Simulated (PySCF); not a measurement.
4,4-difluorobuta-1,2-diene (C4H4F2), SMILES C=C=CC(F)F. Heavy atoms are numbered as in [CH2:1]=[C:2]=[CH:3][CH:4]([F:5])[F:6]. Hydrogens are named by the atom that carries them.

Geometry: r2SCAN-D4/def2-SVP. One conformer was computed; it need not be the lowest.

All values below come from PBE/def2-TZVP run with PySCF.

ESP charges are fitted to the potential on shells at 1.4 to 2.0 van der Waals radii. Atomic charges (e), one atom of each kind:

| atom | ESP fit | meta-Löwdin | Mulliken | IAO | Löwdin |
|---|---|---|---|---|---|
| C1 (CH2) | -0.58 | -0.30 | -0.28 | -0.36 | -0.19 |
| C2 | 0.20 | 0.05 | 0.02 | 0.05 | -0.07 |
| C3 (CH) | -0.40 | -0.20 | -0.16 | -0.23 | -0.16 |
| C4 (CH) | 0.40 | 0.43 | 0.24 | 0.43 | -0.48 |
| F5 | -0.21 | -0.28 | -0.16 | -0.29 | 0.16 |
| H on C1 | 0.24 | 0.15 | 0.15 | 0.18 | 0.15 |
| H on C3 | 0.22 | 0.15 | 0.13 | 0.18 | 0.16 |
| H on C4 | 0.07 | 0.12 | 0.07 | 0.15 | 0.13 |

Computed Mayer and Wiberg (Löwdin basis) orders of the bonds:
| bond | Mayer | Wiberg |
|---|---|---|
| C1–C2 | 1.96 | 2.18 |
| C2–C3 | 1.90 | 2.01 |
| C3–C4 | 0.97 | 1.20 |
| C4–F5 | 1.11 | 1.73 |
| C4–F6 | 1.11 | 1.73 |
